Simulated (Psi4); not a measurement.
C4H4N (SMILES [c]1cc[nH]c1), doublet, at a GFN2-xTB geometry.

Here is a job for Psi4.
```
memory 2 GB

molecule mol {
0 2
H    -0.022168    0.025782    2.072187
N    -0.011004    0.037225    1.065010
C     0.015778    1.159625    0.282075
C    -0.020268   -1.066645    0.268602
C     0.022802    0.728539   -1.005338
C     0.000547   -0.667354   -1.045536
H     0.027217    2.144337    0.701227
H    -0.040862   -2.056169    0.682023
H    -0.000314   -1.299520   -1.909329
}

set {
  basis 3-21g
  reference uks
}

energy('wb97x')
print_variables()
```

Task: Predict the number of basis functions from WB97X/3-21G (Psi4).

Result: 53

Task: Estimate the nuclear repulsion energy that WB97X/3-21G returns for this input.

Result: 153.6941 Eh

Task: What dipole moment does WB97X/3-21G give?

Result: 2.77 D

The dipole moment belongs to the state on which the SCF converged, which isn't shown to be the lowest.
